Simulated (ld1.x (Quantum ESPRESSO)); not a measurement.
**Building the PAW potential for holmium (Ho) (PBEsol, non-relativistic).**

| Property | Result |
| --- | --- |
| Element | holmium (Ho) |
| Generator | ld1.x (Quantum ESPRESSO) 7.5 |
| Type | PAW |
| Functional | PBEsol |
| Relativity | non-relativistic |
| Frozen core | [Kr] |
| Valence charge | 31 |
| Reference configuration | 4d10 4f11 5s2 5p6 5d0 6s0 6p0 (charge +2) |
| Partial waves | 5s (bound): rcut 1.90, rcutus 2.20 bohr; 6s (bound, empty): rcut 1.90, rcutus 2.20 bohr; 5p (bound): rcut 2.55, rcutus 2.95 bohr; 6p (bound, empty): rcut 2.55, rcutus 2.95 bohr; 4d (bound): rcut 0.85, rcutus 1.00 bohr; 5d (bound, empty): rcut 0.85, rcutus 1.00 bohr; 4f (bound): rcut 0.70, rcutus 0.90 bohr; 4f channel at -1.15 Ry: rcut 0.70, rcutus 0.90 bohr |
| Local potential | all-electron potential smoothed inside 1.30 bohr (lloc = -1) |
| Core correction | a·sin(br)/r model core inside 0.55 bohr |
| Augmentation charge | PSQ, radius 0.65 bohr |

Does the generator finish with these settings?

No. ld1.x (Quantum ESPRESSO) 7.5 stopped with "new_paw_hamiltonian: negative rho": the spherical valence density built from the smooth waves and the augmentation charge turned negative at some radius.

The run behind this lasted 0.14 s of wall time on one thread (processor not recorded).
